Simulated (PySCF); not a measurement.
C₂H₅Ga. Atoms are numbered in the order given.

```xyz
8

Ga    -0.0393     0.7444     0.0000
H     -1.5932     0.9856     0.0000
H      0.9712     1.9463     0.0000
C      0.5725    -1.1145     0.0000
C     -0.3079    -2.1339     0.0000
H      1.6415    -1.3676     0.0000
H      0.0036    -3.1867     0.0000
H     -1.3913    -1.9622     0.0000
```

Geometry: TPSSh-D3(BJ)/def2-SVP.

These are PySCF with M06-2X/def2-TZVPD values and carry that method's errors.

Atomic charges (e):

```csv
atom,meta-Löwdin,IAO
Ga1,0.40,0.60
H2,-0.11,-0.17
H3,-0.10,-0.17
C4,-0.34,-0.45
C5,-0.19,-0.25
H6,0.11,0.14
H7,0.12,0.15
H8,0.11,0.14
```
